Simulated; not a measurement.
Reaction (cleavage of the Ga–Si bond): `C[SiH2][Ga]([F])[Cl]` + NH₃ → `[NH2][Ga]([F])[Cl]` + `C[SiH3]`

Program: an electronic-structure code. Geometries: PBE0-D4/def2-TZVP. ΔE: electronic, gas phase. CCSD(T)/CBS is the MP2 limit (def2-TZVPP, def2-QZVPP) plus CCSD(T) − MP2 in def2-TZVPP, frozen cores. This one scheme is used for every species. DFT in def2-TZVPP. For Ga outer-core shells are correlated without core-valence functions, which leaves a few kJ/mol of doubt a bond. Scalar relativity is left out up to krypton. Each species was taken in one conformer, which may not be the lowest.

| level | ΔE (kJ/mol) | difference from CCSD(T)/CBS |
| --- | --- | --- |
| LDA (SPW92) | 5.5 | 11.8 |
| revPBE-D4 | 12.7 | 19.0 |
| BLYP-D4 | 7.8 | 14.1 |
| r2SCAN0-D4 | -2.9 | 3.4 |
| PBE-QIDH | -7.6 | -1.3 |
| revPBE | 13.1 | 19.4 |
| CAM-B3LYP | -10.2 | -3.9 |
| RPA@PBE/def2-TZVPP | -10.7 | -4.4 |
| CCSD(T)/def2-TZVPP | -10.7 | -4.4 |
| HF/def2-QZVPP | -25.8 | -19.5 |
| CCSD(T)/CBS | -6.3 | 0 |

(1) What do rigid-rotor, harmonic-oscillator terms from PBE0-D4/def2-TZVP frequencies (298.15 K, 1 bar) make of the CCSD(T)/CBS value? (Estimate.)

Largest T1 diagnostic among the species: 0.013.

Answers

(1) The program gave: ΔZPE = -6.0 kJ/mol, ΔH = -15.5 kJ/mol, ΔS = -9 J/(mol·K), ΔG = -12.7 kJ/mol. Modes under 50 cm⁻¹ make the entropy rough.

Leaving LDA and LC-ωPBE aside and taking each functional with its dispersion term where it has one, the values, not all of them listed here, spread over 22.7 kJ/mol, from B2PLYP to PBE-D4. LDA lies −6.5 kJ/mol from PBE without D4. From PBE to PBE0 (25 % exact exchange), in def2-TZVPP and without D4, ΔE moves by −7.5 kJ/mol.

CCSD(T)/CBS has its own doubt, a few kJ/mol and more with outer-core shells, so smaller differences from it don't rank the levels.

Wall-clock times of runs on species here (4 to 10 atoms): LC-wPBE/def2-TZVPP single point (3 runs), 0.75 to 4.4 s each on 2 to 4 threads; PBE-D4/def2-TZVPP single point (4 runs), 0.75 to 4.1 s each on 2 to 4 threads; CCSD(T)/def2-QZVPP single point, 10 s on 2 threads; PBE0-D4/def2-TZVP vibrational analysis (4 runs), 7.5 s to 2.5 min each on 2 to 4 threads, plus one NVIDIA H100 GPU for one of the runs. They ran on AMD EPYC 7R13 or Arm Neoverse V2 (where recorded). Some hosts and some GPUs were shared with other jobs. The program was a development build.
